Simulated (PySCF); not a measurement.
Compound: C5H7N5.
Cartesian coordinates in Å at the PBE0-D3(BJ)/def2-SVP level; atoms count from 1:
```
atom  x, y, z in Å
C1    -3.918    0.083   -0.020
N2    -2.632   -0.348    0.437
C3    -1.617   -0.059   -0.259
C4    -0.255   -0.449    0.117
N5     0.059   -1.137    1.211
N6     1.376   -1.243    1.115
C7     1.836   -0.639   -0.006
C8     3.243   -0.580   -0.413
N9     3.663   -0.018   -1.469
N10    0.812   -0.123   -0.656
H11   -3.898    0.648   -0.973
H12   -4.389    0.710    0.755
H13   -4.575   -0.794   -0.141
H14   -1.670    0.510   -1.208
H15    1.901   -1.734    1.831
H16    3.970   -1.064    0.261
H17    2.860    0.377   -1.977
```

Level: CAM-B3LYP/def2-SVPD in PySCF, non-relativistic, on one gas-phase PBE0-D3(BJ)/def2-SVP geometry that isn't relaxed in the solvent. The solvent is an IEF-PCM continuum (cavity from Bondi-type radii × 1.2), and excitations are vertical TDDFT with non-equilibrium linear response and a frozen core. Specific hydrogen bonds and non-electrostatic terms are outside this model.

```csv
run,E − E(gas) (kJ/mol),HOMO (eV),HOMO–LUMO gap (eV),dipole (D),lowest singlet (eV),static polarisability (au)
gas,0.00,-8.85,8.07,1.24,4.50,100.8
P,-43.19,-8.81,8.12,1.57,4.60,124.0
Q,-61.72,-8.82,8.15,1.69,4.66,134.8
```

Problem. The runs were made in acetonitrile and chloroform. Which run belongs to which solvent?

Solution. P = chloroform, Q = acetonitrile. The dielectric constants are 4.711 (chloroform), 35.69 (acetonitrile), and the energy falls further as ε rises. The optical constants n² used for the excitations are 2.09, 1.81 in the same order. In this model the ground state sees the solvent through ε alone.

Problem. How constant is the ratio of the lowering to (ε − 1)/(2ε + 1)?

Solution. 
```csv
solvent,(ε − 1)/(2ε + 1),E − E(gas) (kJ/mol),ratio (kJ/mol),polarisation term (kJ/mol)
chloroform,0.356,-43.19,-121.3,-49.81
acetonitrile,0.479,-61.72,-128.8,-75.75
```

The ratio changes by +6.2 % in size from chloroform to acetonitrile. The polarisation term is half the interaction of the solute with the induced surface charges.

On Arm Neoverse V1, one thread, shared host with 32 logical CPUs at a one-minute load of 13, this took 65 s wall and 1.4 GiB of memory at its peak. This is the whole response run at CAM-B3LYP/def2-SVPD in acetonitrile, SCF included.
